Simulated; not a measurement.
The gradient vanishes at this geometry of [PH4]+ (point group C4v).

```xyz
5

P      0.0000     0.0000     0.8616
H      1.0367     0.0000    -0.2154
H      0.0000     1.0367    -0.2154
H     -1.0367     0.0000    -0.2154
H      0.0000    -1.0367    -0.2154
```
Charge +1, spin multiplicity 1.

Task: Minimum or saddle, according to PBE/def2-TZVP, restricted?

Result: Saddle of order 2, 806i, 806i cm⁻¹. Harmonic wavenumbers (cm⁻¹): 806i, 806i, 682, 1102, 1119, 2072, 2080, 2091, 2091. The lowest imaginary mode moves mainly H3, H5, H4, H2. Stepping along it and relaxing lowers the energy by 65.8 kcal/mol: the bonds are kept, in a shape that is tetrahedral (that point against this one: H–P 1.41 against 1.49 Å; sorted bond angles differing by up to 51°), and the point group is then Td (minimum).
